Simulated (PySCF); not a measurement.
1-chloro-4,4,4-trifluorobuta-1,2-diene (C4H2ClF3), SMILES FC(F)(F)C=C=CCl.

Geometry: PBE0-D3(BJ)/def2-SVP.

Vertical ionisation energy (IE) and electron affinity (EA) in eV. Rows of orbital energies are one-electron estimates. Where ΔSCF, EOM or ADC give a negative EA the extra electron is unbound and the value depends on the basis.

```
level                                          IE    EA
-------------------------------------------  ----  ----
−ε(HOMO), −ε(LUMO), ωB97X/def2-TZVP (PySCF)     …     …
−ε(HOMO), −ε(LUMO), PBE/def2-TZVP (PySCF)    6.69  2.41
```

Question: What belongs in the gaps? (The exact figures need the calculation; the answer reports its results.)

Answer: 
- −ε(HOMO), −ε(LUMO), ωB97X/def2-TZVP (PySCF), IE: 10.28
- −ε(HOMO), −ε(LUMO), ωB97X/def2-TZVP (PySCF), EA: -0.78
